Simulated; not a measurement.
Program: an electronic-structure code.

input.yaml

```yaml
crystal:
  periodic: [false, false, false]
  atoms:
    - { symbol: C, position_ang: [0.226767, -2.015503, 0.606451] }
    - { symbol: C, position_ang: [-0.122702, -0.838424, 1.143958] }
    - { symbol: Si, position_ang: [0.424401, 0.779336, 0.512606] }
    - { symbol: C, position_ang: [-0.791184, 1.367074, -0.931869] }
    - { symbol: O, position_ang: [-2.038294, 1.205698, -1.023994] }
    - { symbol: S, position_ang: [0.073603, 2.13468, -2.402813] }
    - { symbol: H, position_ang: [0.714205, -2.100493, -0.395684] }
    - { symbol: H, position_ang: [-0.104876, -2.988944, 1.029888] }
    - { symbol: H, position_ang: [-0.695422, -0.89927, 2.078124] }
    - { symbol: H, position_ang: [1.739694, 0.680022, -0.079974] }
    - { symbol: H, position_ang: [0.450118, 1.818231, 1.505582] }
    - { symbol: H, position_ang: [-1.10088, 2.603338, -2.868687] }
basis:
  gaussian: { orbitals: STO-3G }
hamiltonian:
  xc: b3lyp
md:
  timestep: 0.5
  n_steps: 25
  ensemble: nve
  temperature: 1000.0
  initial_velocities: maxwell_boltzmann
  seed: 593290
  temperature_schedule: [{ n_steps: 10, end_temperature: 100.0 }]
scf:
  lower_state_search: "off"
```

Launched with:

```bash
$ dft run input.yaml --threads 1 --pin off --max-ram 2048MiB --backend cpu --events-out ev --progress --plain --runs-dir out
```

Task: What does the program answer?

Result: The program refused the input.

```
Error: invalid value for `md.temperature_schedule`: only applies to ensemble: nvt_langevin, nvt_nose_hoover or npt_langevin, whose set-point it moves — drop it or switch ensemble
```

Cost: the B3LYP/STO-3G dynamics run behind this (12 atoms in its input) lasted 0.02 s of wall time on one thread of Arm Neoverse V1. The host was shared, so the time is rough. The program was a development build.
